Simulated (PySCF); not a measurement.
## Unknown compound

An unknown has the formula C5H8O2. Its calculated NMR data are:

$^{1}$H NMR (400 MHz, computed): δ 7.00 (m, 1H), 6.46 (m, 1H), 6.05 (m, 1H), 4.07 (q, 2H), 1.29 (t, 3H).

$^{13}$C{$^{1}$H} NMR (computed): δ 172.7 (C), 140.7 (CH2), 137.0 (CH), 65.0 (CH2), 16.1 (CH3).

- geometry: PBE0-D3(BJ)/def2-TZVP
- NMR shieldings at B97-2/pcSseg-2/GIAO
- program: PySCF
- one averaged value for each set of equivalent atoms, no relativistic terms, a single conformation, isolated molecule

References, each an isolated molecule treated in the same way: $^{1}$H (σref 31.64) and $^{13}$C (σref 185.38) against TMS.

Q: What is the structure?

A: 
The formula gives 2 degrees of unsaturation (no ring in the answer). 5 carbon signals for 5 carbons: no two carbons are equivalent. Carbon types of the structure: 1 × C, 1 × CH, 2 × CH2, 1 × CH3, which accounts for all hydrogens. δC 172.7: ester carbonyl carbon; lone-pair donation from the attached heteroatom keeps it upfield of a ketone carbonyl. δC 140.7: β carbon of a C=C–C=O unit; conjugation with the carbonyl draws π density from the β position. δC 137.0: α carbon of a C=C–C=O unit; as expected for a trigonal carbon in a double bond. δC 65.0: sp3 CH2 bonded to O; the inductive effect lowers its shielding. δH 7.00, 6.05: hydrogen on a β carbon of a C=C–C=O unit; attached to an sp2 carbon and in the plane of the double bond. δH 6.46: hydrogen on an α carbon of a C=C–C=O unit; olefinic region. δH 4.07: hydrogen on an sp3 CH2 bonded to O; its carbon carries O, hence the downfield position.

The compound is SMILES CCOC(C=C)=O.

The data come from this structure; uniqueness wasn't tested.

Shifts are as computed. Against solution values, carbons near 30 ppm lie about +3 ppm off and those near 130 ppm about +7 ppm. Of 1211 compounds with measured shifts, 218 miss one by over three times the rms of a fit or turn the order of signals round; such compounds aren't used in these exercises. No couplings were computed; multiplicities are counted from neighbouring protons, with m where these are inequivalent, close in shift, in a saturated or five-membered ring or joined by F or P, and br s for small geminal =CH2 splittings.

Timing: the B97-2/pcSseg-2 NMR shielding run behind this (15 atoms in its input) took 57 s of wall time on one thread of Arm Neoverse V1, with a peak memory of 1.5 GiB. The host was shared, so the time is rough.
